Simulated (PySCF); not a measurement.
Al(NMe2)(OH)(SeH) (C2H8AlNOSe), SMILES [Al]([N](C)C)([OH])[SeH]. Atoms are numbered in the order given.

```xyz
14

Al    -0.6400    -0.2871     0.0000
N      0.4035    -1.7236     0.0000
C     -0.0983    -3.0818     0.0000
C      1.8505    -1.6502     0.0000
H      0.2374    -3.6478     0.8918
H      0.2374    -3.6478    -0.8918
H     -1.2007    -3.0916     0.0000
H      2.2884    -2.1402    -0.8923
H      2.2884    -2.1402     0.8923
H      2.1925    -0.6022     0.0000
O     -2.3392    -0.3502     0.0000
H     -2.9318    -1.1022     0.0000
Se     0.3400     1.7918     0.0000
H     -0.9752     2.4403     0.0000
```

Geometry: ωB97X-D3(BJ)/def2-SVP. The values are those of a single conformer.

Computed with B3LYP/def2-TZVP in PySCF.

ESP charges are fitted to the potential on shells at 1.4 to 2.0 van der Waals radii. Atomic charges (e):

```json
[
 {"atom": "Al1", "meta-Löwdin": "0.92", "Mulliken": "0.49", "IAO": "1.05", "ESP fit": "0.63", "Löwdin": "-0.31"},
 {"atom": "N2", "meta-Löwdin": "-0.44", "Mulliken": "-0.19", "IAO": "-0.55", "ESP fit": "0.02", "Löwdin": "-0.01"},
 {"atom": "C3", "meta-Löwdin": "-0.21", "Mulliken": "-0.24", "IAO": "-0.27", "ESP fit": "-0.36", "Löwdin": "-0.32"},
 {"atom": "C4", "meta-Löwdin": "-0.21", "Mulliken": "-0.26", "IAO": "-0.27", "ESP fit": "-0.74", "Löwdin": "-0.32"},
 {"atom": "H5", "meta-Löwdin": "0.09", "Mulliken": "0.11", "IAO": "0.12", "ESP fit": "0.12", "Löwdin": "0.11"},
 {"atom": "H6", "meta-Löwdin": "0.09", "Mulliken": "0.11", "IAO": "0.12", "ESP fit": "0.12", "Löwdin": "0.11"},
 {"atom": "H7", "meta-Löwdin": "0.10", "Mulliken": "0.09", "IAO": "0.13", "ESP fit": "0.09", "Löwdin": "0.12"},
 {"atom": "H8", "meta-Löwdin": "0.09", "Mulliken": "0.10", "IAO": "0.12", "ESP fit": "0.19", "Löwdin": "0.11"},
 {"atom": "H9", "meta-Löwdin": "0.09", "Mulliken": "0.10", "IAO": "0.12", "ESP fit": "0.19", "Löwdin": "0.11"},
 {"atom": "H10", "meta-Löwdin": "0.11", "Mulliken": "0.12", "IAO": "0.13", "ESP fit": "0.27", "Löwdin": "0.12"},
 {"atom": "O11", "meta-Löwdin": "-0.78", "Mulliken": "-0.55", "IAO": "-0.83", "ESP fit": "-0.76", "Löwdin": "-0.12"},
 {"atom": "H12", "meta-Löwdin": "0.35", "Mulliken": "0.30", "IAO": "0.36", "ESP fit": "0.43", "Löwdin": "0.17"},
 {"atom": "Se13", "meta-Löwdin": "-0.29", "Mulliken": "-0.30", "IAO": "-0.31", "ESP fit": "-0.39", "Löwdin": "0.17"},
 {"atom": "H14", "meta-Löwdin": "0.08", "Mulliken": "0.12", "IAO": "0.07", "ESP fit": "0.19", "Löwdin": "0.07"}
]
```
